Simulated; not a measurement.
The mendelevium ion Md19+, 82 electrons, occupied as [Hg] 5f2 (the NIST ground configuration). Method: non-relativistic Kohn-Sham, LDA (Slater exchange, Perdew-Wang correlation), spin-unpolarised, spherical densities, point nucleus; relativity is left out, which matters for an element this heavy; computed with a radial shooting solver on a logarithmic mesh with Libxc functionals.

Radial electron density D(r) = 4 pi r^2 rho(r):

```
   r/bohr * D(r) (the largest magnitude, 191, reaches the edge; | marks zero)
0.0004969 |*
0.0006575 |*
0.0008699 | *
 0.001151 |  *
 0.001523 |    *
 0.002031 |      *
 0.002688 |          *
 0.003556 |                *
 0.004705 |                      *
 0.006225 |                             *
 0.008237 |                                  *
   0.0109 |                                     *
  0.01442 |                                    *
  0.01908 |                                  *
  0.02545 |                                      *
  0.03367 |                                               *
  0.04455 |                                                      *
  0.05895 |                                                   *
  0.07799 |                                               *
   0.1032 |                                                     *
   0.1365 |                                                 *
   0.1807 |                                     *
    0.239 |                                        *
   0.3188 |                                   *
   0.4218 |                 *
   0.5582 |             *
   0.7385 |          *
   0.9771 |   *
    1.293 |*
    1.711 *
    2.263 *
    2.995 *
```

D(r) has 5 maxima, at r = 0.0113, 0.0464, 0.114, 0.263, 0.572 bohr, and minima at 0.0189, 0.0749, 0.196, 0.524 bohr, inside which lie 1.90, 11.40, 31.19, 62.86 electrons.

Run time: the calculation behind this needed 0.12 s (wall time) on one thread (processor not recorded).
